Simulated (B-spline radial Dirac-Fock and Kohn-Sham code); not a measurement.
Photoelectron lines of Pa²⁺ at 2260 eV

System: Pa²⁺, [Rn] 5f2 6d1.

Input file task.json (cfg lists n, l and occupation; rrms is the nuclear radius in fm):

```json
{"items": [{
  "Z": 91,
  "q": 2,
  "cfg": [[1, 0, 2], [2, 0, 2], [2, 1, 6], [3, 0, 2], [3, 1, 6], [3, 2, 10], [4, 0, 2], [4, 1, 6], [4, 2, 10], [4, 3, 14], [5, 0, 2], [5, 1, 6], [5, 2, 10], [5, 3, 2], [6, 0, 2], [6, 1, 6], [6, 2, 1]],
  "A": 231,
  "rrms": 5.6995,
  "do": ["binding", "quiet", "photo", "scan"],
  "hv": [35.9, 40.81, 45.7, 48.0, 58.0, 291.0, 300, 1486.9, 2260.0, 5414.7, 12000, 21100.0, 30000, 64300.0, 100000, 150000]
}]}
```

Command: `python xray_run.py task.json out`

These are calculated numbers from a radial finite-basis atomic code; the model is Dirac-Hartree-Slater photoionisation with all multipoles and Dirac-Fock thresholds. The asymmetry parameter β is from the dipole term alone. Kinetic energies are from the vacuum level. Open shells are spread statistically over j, without multiplet splitting.

The last column is dσ/dΩ = σ/(4π) · [1 − (β/2) P₂(cos θ)] at θ = 0° from the beam of unpolarised light.

```
subshell  electrons  binding (eV)  kinetic (eV)  σ (kb)     β  dσ/dΩ (kb/sr)
      4s          2        1410.5         849.5    17.0  1.66          0.229
   4p1/2          2        1248.0        1012.0    18.6  1.32          0.502
   4p3/2          4        1030.8        1229.2    60.0  1.32           1.63
   4d3/2          4         770.5        1489.5    80.9  1.10           2.91
   4d5/2          6         730.4        1529.6     117  1.25           3.48
   4f5/2          6         386.4        1873.6    79.8  1.06           3.00
   4f7/2          8         376.4        1883.6     100  1.05           3.79
      5s          2         331.4        1928.6    5.24  1.73         0.0557
   5p1/2          2         266.8        1993.2    5.46  1.61         0.0858
   5p3/2          4         216.9        2043.1    14.9  1.53          0.281
   5d3/2          4         119.3        2140.7    15.0  1.29          0.420
   5d5/2          6         111.8        2148.2    21.1  1.39          0.512
   5f5/2       0.86         18.81        2241.2   0.890  1.12         0.0313
   5f7/2       1.14         18.20        2241.8    1.10  1.10         0.0391
      6s          2         66.47        2193.5    1.13  1.75         0.0113
   6p1/2          2         46.05        2213.9    1.01  1.64         0.0144
   6p3/2          4         37.46        2222.5    2.50  1.56         0.0440
   6d3/2        0.4         17.15        2242.9   0.135  1.32        0.00366
   6d5/2        0.6         16.77        2243.2   0.184  1.41        0.00434
```

Branching ratios of the spin-orbit partners (statistical value in brackets): 4p 3.22 (2.00), 4d 1.44 (1.50), 4f 1.26 (1.33), 5p 2.72 (2.00), 5d 1.41 (1.50), 5f 1.23 (1.33), 6p 2.47 (2.00), 6d 1.36 (1.50).
